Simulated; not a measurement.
Species: Md. Configuration: [Rn] 5f(up 6.875, down 6.125) 7s2 (fractional occupations, a model configuration).

Calculated with a radial shooting solver on a logarithmic mesh with Libxc functionals: scalar-relativistic Kohn-Sham, PBE, spin-polarised, spherical densities, finite nucleus; Fermi nuclear charge, rms radius 5.89 fm (estimated from 0.836 A^(1/3) + 0.57 fm).

Energy parts (Ry):
| part | energy |
|---|---|
| total | -71216.8284 |
| kinetic | 87499.9096 |
| electron-nucleus | -183764.2777 |
| Hartree | 26169.3566 |
| exchange-correlation | -1121.8168 |

Orbitals (lengths in bohr, moments of r in powers of bohr):
orbital,occ.,eigenvalue (Ry),<r^2>,<r^4>
1s up,1,-10746.21,0.0001988,1.171e-07
1s down,1,-10746.21,0.0001988,1.171e-07
2s up,1,-2085.114,0.002931,0.00001525
2s down,1,-2085.113,0.002931,0.00001525
2p up,3,-1668.199,0.002774,0.00001547
2p down,3,-1668.198,0.002774,0.00001547
3s up,1,-541.5460,0.01883,0.0005362
3s down,1,-541.5378,0.01883,0.0005362
3p up,3,-428.2114,0.02105,0.0006937
3p down,3,-428.2027,0.02105,0.0006937
3d up,5,-343.6952,0.01770,0.0005440
3d down,5,-343.6883,0.01770,0.0005439
4s up,1,-145.0084,0.08519,0.01034
4s down,1,-145.0032,0.08519,0.01034
4p up,3,-108.1331,0.1023,0.01517
4p down,3,-108.1289,0.1023,0.01517
4d up,5,-75.92368,0.1105,0.01859
4d down,5,-75.91894,0.1105,0.01859
4f up,7,-43.56089,0.1040,0.01866
4f down,7,-43.55320,0.1040,0.01865
5s up,1,-33.35121,0.3457,0.1666
5s down,1,-33.32757,0.3456,0.1665
5p up,3,-21.49532,0.4484,0.2856
5p down,3,-21.46540,0.4482,0.2854
5d up,5,-10.42166,0.6042,0.5486
5d down,5,-10.38754,0.6040,0.5485
5f up,6.875,-0.41447,1.485,5.637
5f down,6.125,-0.38279,1.505,5.926
6s up,1,-4.54881,1.689,4.143
6s down,1,-4.52028,1.693,4.165
6p up,3,-1.86832,2.848,12.64
6p down,3,-1.84918,2.862,12.79
7s up,1,-0.30056,16.58,449.6
7s down,1,-0.29842,16.70,456.2

The highest occupied level is 7s down at -4.060 eV. The density falls to 0.001 e/bohr^3 at r = 4.98 bohr. Summed over all electrons, <r^2> = 86.36 bohr^2, which gives a Langevin (diamagnetic) susceptibility term of -68.4 x 10^-6 cm^3/mol. The electron density at the nucleus is 1.496e+07 e/bohr^3 (large components only). The spin density at the nucleus is 0.22 e/bohr^3 (1s 0.01, 2s -0.61, 3s -4.37, 4s 4.12, 5s -13.43, 6s 11.79, 7s 2.71). Spin moment in Bohr magnetons: 0.75.

Cost: the calculation behind this took 0.49 s of wall time on one thread (processor not recorded).
